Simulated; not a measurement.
The einsteinium ion Es+ inside a hard spherical wall (all orbitals vanish at R), configuration held at [Rn] 5f11 7s1 and not refilled when levels cross. Calculated with a radial shooting solver on a logarithmic mesh with Libxc functionals: scalar-relativistic Kohn-Sham, PBE, spin-polarised, spherical densities, point nucleus; open shells are filled with parallel spins first (spin-orbit coupling, left out, can overturn this in heavy ions). Eigenvalues in eV for spin up, with the zero of energy where the potential of the charges vanishes at infinity; a dash marks a level that is unbound or too diffuse for the functional's potential to be trusted. A positive occupied level is held by the wall or, in an anion where self-interaction has pushed it up, behind a barrier. The pressure on the wall is -dE/dV.

| R (bohr) | E (hartree) | kinetic (hartree) | e(6s) | e(6p) | e(5f) | e(7s) | e(6d, empty) | e(7p, empty) | pressure (GPa) |
|---|---|---|---|---|---|---|---|---|---|
| free | -33830.8381 | 41332.414 | -65.626 | -31.808 | -12.006 | -9.845 | -6.717 | -5.399 | 0 |
| 20 | -33830.8381 | 41332.414 | -65.626 | -31.808 | -12.006 | -9.845 | -6.717 | -5.399 | < 0.0001 |
| 12 | -33830.8381 | 41332.414 | -65.625 | -31.807 | -12.005 | -9.844 | -6.716 | -5.384 | 0.000209 |
| 8 | -33830.8358 | 41332.439 | -65.525 | -31.711 | -11.907 | -9.728 | -6.591 | -4.822 | 0.110 |
| 7 | -33830.8298 | 41332.488 | -65.365 | -31.559 | -11.749 | -9.489 | -6.382 | -4.072 | 0.486 |
| 4 | -33830.4628 | 41334.455 | -61.963 | -28.443 | -8.183 | -0.200 | -0.848 | 13.427 | 81.5 |
| 2.5 | -33825.2677 | 41358.498 | -42.444 | -6.201 | 14.135 | 68.572 | 34.664 | 107.07 | 4530 |
| 2 | -33812.9212 | 41408.489 | -12.069 | 33.437 | 45.121 | 176.33 | 91.508 | 237.11 | 26400 |
| 1.5 | -33758.6170 | 41608.330 | 99.001 | 177.89 | 132.27 | 503.72 | 276.02 | 609.84 | 233000 |

Run times: 9 timed runs behind this took 0.43 to 0.56 s of wall time each (median 0.52 s), on one thread (processor not recorded).
